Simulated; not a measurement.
Stepwise reaction of `[CH3][AlH][SiH2]C` with water, as a gas-phase model of exchange steps in deposition or etching. ΔE in kJ/mol; ΔG adds harmonic PBE0-D4 terms to CCSD(T)/CBS, at 1 bar.

Program: an electronic-structure code. Geometries: PBE0-D4/def2-TZVP. ΔE: electronic, gas phase. CCSD(T)/CBS is the MP2 limit (def2-TZVPP, def2-QZVPP) plus CCSD(T) − MP2 in def2-TZVPP, frozen cores. This one scheme is used for every species. DFT in def2-TZVPP. B3LYP here is the variant with VWN-RPA as its local correlation; programs differ in this. Each species was taken in one conformer, which may not be the lowest.

```
step                                             reaction  PBE-D4  B3LYP-D4  ωB97M-V  CCSD(T)/CBS  ΔG(400 K)
   2  `C[SiH2][AlH][OH]` + H₂O → `[OH][AlH][SiH2]O` + CH₄   -73.3     -84.4    -80.1        -77.5      -72.3
```

**Question.** Give the row of step 1, `[CH3][AlH][SiH2]C` + H₂O → `C[SiH2][AlH][OH]` + CH₄. (Best estimate.)

**Answer.** The program gave:
```
step                                              reaction  PBE-D4  B3LYP-D4  ωB97M-V  CCSD(T)/CBS  ΔG(400 K)
   1  `[CH3][AlH][SiH2]C` + H₂O → `C[SiH2][AlH][OH]` + CH₄  -143.4    -154.9   -150.1       -148.4     -132.4
```

**Question.** By hand: ΔE of the 2 steps together at CCSD(T)/CBS.

**Answer.** (-148.4) + (-77.5) = -225.9 kJ/mol, or -113.0 kJ/mol a step.

In ΔE each step is higher than the one before. All are downhill at CCSD(T)/CBS. ΔG lies between -132.4 and -72.3 kJ/mol a step. PBE-D4 differs from CCSD(T)/CBS by 4.2 to 5.0 kJ/mol a step. Isolated molecules leave out the surface, adducts and barriers. Largest T1 diagnostic: 0.013.

Wall times of runs on species here (3 to 13 atoms): PBE-D4/def2-TZVPP single point (5 runs), 0.25 to 3.1 s each; B3LYP-D4/def2-TZVPP single point (5 runs), 0.25 to 5.5 s each; PBE0-D4/def2-TZVP relaxation (5 runs), 0.8 to 48 s each; PBE0-D4/def2-TZVP vibrational analysis (5 runs), 0.8 s to 2.6 min each. They ran on 2 to 4 threads of Arm Neoverse V1 or Intel Xeon Platinum 8488C (where recorded). Some hosts were shared, and the program was a development build.
